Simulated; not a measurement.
```yaml
crystal:
  periodic: [false, false, false]
  atoms:
    - {symbol: C, position_ang: [-0.155061, -0.789049, -1.546068]}
    - {symbol: O, position_ang: [-0.265784, -1.308353, -0.243011]}
    - {symbol: Ga, position_ang: [-0.063390, -0.289171, 1.188141]}
    - {symbol: N, position_ang: [0.209383, 1.492144, 1.201561]}
    - {symbol: F, position_ang: [-0.254518, -1.116887, 2.712339]}
    - {symbol: H, position_ang: [-0.758058, 0.115899, -1.696881]}
    - {symbol: H, position_ang: [0.884236, -0.554515, -1.809078]}
    - {symbol: H, position_ang: [-0.513518, -1.546839, -2.248163]}
    - {symbol: H, position_ang: [0.540352, 1.983202, 0.388879]}
    - {symbol: H, position_ang: [0.459359, 1.962368, 2.055183]}
basis:
  gaussian: {orbitals: def2-mTZVP}
total_charge: 4
magnetization: {spin_polarized: true, initial_magnetization: 0}
hamiltonian: {xc: {name: r2SCAN50}}
```

```sh
$ dft run in.yaml --threads 4 --pin off --events-out ev --progress --plain --max-ram 10444MiB
```

It prints (some lines left out):

```
Functional definition: r2SCAN50
1200 factors; integrals over basis functions are off by at most 1.0e-3 eV
mean field evaluation 1: about -59626.4324 eV, gradient 1.1e2 eV
mean field evaluation 2: about -59380.0838 eV, gradient 2.0e2 eV
mean field evaluation 4: about -59659.4116 eV, gradient 3.2e1 eV
mean field evaluation 8: about -59664.8751 eV, gradient 6.4e0 eV
mean field evaluation 16: about -59665.2052 eV, gradient 4.6e-1 eV
mean field evaluation 32: about -59665.2211 eV, gradient 4.1e-3 eV
mean field evaluation 96: about -59670.3969 eV, gradient 3.2e-2 eV
mean field evaluation 128: about -59670.3970 eV, gradient 2.0e-5 eV
mean field -59670.39699937 eV, -2192.8466436793 hartree, gradient 2.2e-6 eV, S^2 2.028294; 11 other end points of the search recorded, 0 dependent functions left out
reference -59670.39700553 eV, -2192.8466439055 hartree; 31, 31 occupied and 101, 101 virtual orbitals, 1200 factors
Total energy: -59670.39700553 eV, -2192.8466439055 hartree
```

**Question.** What is wrong with this run?

**Answer.** The charge is far from anything that the molecule holds. Self-consistency was reached. The result belongs to that input, not to the molecule as meant.
